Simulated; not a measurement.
U2+, configuration [Rn] 5f4.

Method: scalar-relativistic Kohn-Sham, PBE, spin-polarised, spherical densities, point nucleus; open shells are filled with parallel spins first (spin-orbit coupling, left out, can overturn this in heavy ions); computed with a radial shooting solver on a logarithmic mesh with Libxc functionals.

Energy parts (eV):
total: -761333.61
kinetic: 896633.60
electron-nucleus: -1927650.39
Hartree: 282523.34
exchange-correlation: -12840.17

Orbitals (lengths in bohr, moments of r in powers of bohr):
orbital  occ.  eigenvalue (eV)      <r>   <1/r>
1s up       1        -116119.7  0.01363   123.1
1s down     1        -116119.7  0.01363   123.1
2s up       1        -21718.12  0.05726   28.98
2s down     1        -21718.11  0.05726   28.98
2p up       3        -18031.13  0.05340   24.15
2p down     3        -18031.13  0.05340   24.15
3s up       1        -5489.636   0.1478   10.68
3s down     1        -5489.324   0.1478   10.68
3p up       3        -4466.726   0.1521   9.319
3p down     3        -4466.402   0.1521   9.319
3d up       5        -3582.683   0.1383   8.647
3d down     5        -3582.433   0.1383   8.647
4s up       1        -1405.233   0.3201   4.657
4s down     1        -1405.027   0.3201   4.656
4p up       3        -1071.282   0.3449   4.093
4p down     3        -1071.113   0.3449   4.092
4d up       5        -736.2538   0.3580   3.697
4d down     5        -736.0709   0.3580   3.697
4f up       7        -381.1610   0.3547   3.352
4f down     7        -380.8637   0.3546   3.353
5s up       1        -319.1085   0.6677   2.094
5s down     1        -318.0644   0.6666   2.099
5p up       3        -216.3179   0.7529   1.803
5p down     3        -214.8839   0.7511   1.809
5d up       5        -108.5224   0.8873   1.490
5d down     5        -106.6438   0.8846   1.496
5f up       4         -14.1202    1.524  0.8871
5f down     0         -12.1002    1.578  0.8686
6s up       1         -58.9386    1.482  0.8873
6s down     1         -56.7487    1.490  0.8822
6p up       3         -34.7450    1.830  0.7034
6p down     3         -32.9595    1.851  0.6942

The highest occupied level is 5f up at -14.120 eV. Spin moment in Bohr magnetons: 4.

Cost: the calculation behind this took 0.86 s of wall time on one thread of Intel Xeon Platinum 8259CL. The host was shared with other jobs, which can slow a run.
